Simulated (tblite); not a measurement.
Species: C4H11P3.
Z-matrix (Å and degrees, GFN2-xTB geometry), rows numbered from 1:
```
P 
P   1  2.1715
C   2  1.8639  1   97.64
C   3  1.5230  2  111.00  1   165.41
P   4  1.8597  3  115.70  2   -68.47
C   5  1.8595  4  100.05  3    52.20
C   6  1.5229  5  115.66  4   -51.94
H   1  1.3928  2   92.80  3   177.14
H   1  1.3929  2   92.82  3    84.80
H   3  1.0957  2  107.59  1   -74.79
H   3  1.0955  2  109.85  1    42.59
H   4  1.0954  3  109.99  2   171.22
H   4  1.0953  3  110.32  2    53.15
H   5  1.4042  4   95.06  3   -43.74
H   6  1.0955  5  106.13  4  -174.20
H   6  1.0951  5  107.04  4    71.56
H   7  1.0955  2  109.73  1   -42.68
H   7  1.0957  2  107.52  1    74.73
```

Calculated harmonic vibrations of the isolated species, GFN2-xTB (tblite), most abundant isotopes, no scaling. Against measured fundamentals such values can be off by several per cent, at times by over 20. Modes of hydrogen on phosphorus can be 10 to 20 % off. One conformer, not necessarily the lowest.

Harmonic wavenumbers (cm⁻¹): 85.8, 111.7, 142.4, 190.4, 195.1, 247.1, 293.1, 330.1, 417.8, 525.4, 636.4, 655.3, 670.9, 674.0, 725.5, 749.3, 771.6, 793.3, 807.7, 846.5, 905.9, 947.6, 1046.1, 1050.1, 1082.7, 1097.7, 1120.6, 1133.9, 1163.7, 1247.4, 1255.9, 1268.7, 1272.4, 1427.9, 1435.1, 1441.2, 1445.0, 2230.7, 2259.0, 2321.4, 2907.2, 2912.9, 2920.3, 2922.5, 2925.0, 2927.5, 2942.0, 2943.2.

A = 3044, B = 884.1, C = 767.3 MHz; mass 152.007 u (most abundant isotopes); point group Cs, symmetry number 1.

Zero-point energy?

Half the sum of the wavenumbers: 30212 cm⁻¹ = 86.38 kcal/mol.

What is S at 350 K and 1 bar for an ideal gas of classical rigid rotors and harmonic oscillators?

Translation 41.79, rotation 29.91, vibration 28.86: S = 100.6 cal/(mol K).

And Cp and H(350 K) − H(0)?

Cp = 42.18 cal/(mol K), of which vibrations give 34.23 (their classical limit is 48 R = 95.4); H(350 K) − H(0) = 8.47 kcal/mol without the zero-point energy, 5.69 from vibrations.

Which modes carry the vibrational entropy at 350 K?

85.8 cm⁻¹: 4.07; 111.7 cm⁻¹: 3.55; 142.4 cm⁻¹: 3.08; 190.4 cm⁻¹: 2.52; 195.1 cm⁻¹: 2.48; 247.1 cm⁻¹: 2.04 cal/(mol K); the other 42 give 11.12 together.

How do the functions run with temperature in this model?

```
 T (K)  S (cal/(mol K))  Cp (cal/(mol K))  H − H(0) (kcal/mol)  G − H(0) (kcal/mol)  ln q(vib)
   150             74.9              21.6                 2.12                -9.11       1.87
   250             88.2              31.7                 4.77               -17.28       4.04
298.15             94.2              36.9                 6.42               -21.67       5.14
   400            106.5              46.9                10.70               -31.90       7.51
   600            128.6              61.8                21.68               -55.45      12.27
   900            156.5              75.8                42.50               -98.35      19.13
```

q(vib) and H(0) count from the zero-point level.

Blend soft modes into free rotors: weight 1/[1 + (100 cm⁻¹/ν̃)⁴] for the oscillator and the rest for a rotor with moment μB/(μ + B), μ = h/(8π²ν), B = 10⁻⁴⁴ kg m². What vibrational entropy results?

27.93 cal/(mol K) in place of 28.86, which changes −T·S at 350 K by +0.32 kcal/mol.

What must be added to the electronic energy to get the Gibbs energy at 350 K and 1 bar?

ZPE + [H(350 K) − H(0)] − T·S = 86.38 + 8.47 − 35.19 = 59.66 kcal/mol.

Hindered rotation and anharmonicity are outside this model. Other conformers, if any are populated, would add a mixing term that is left out.
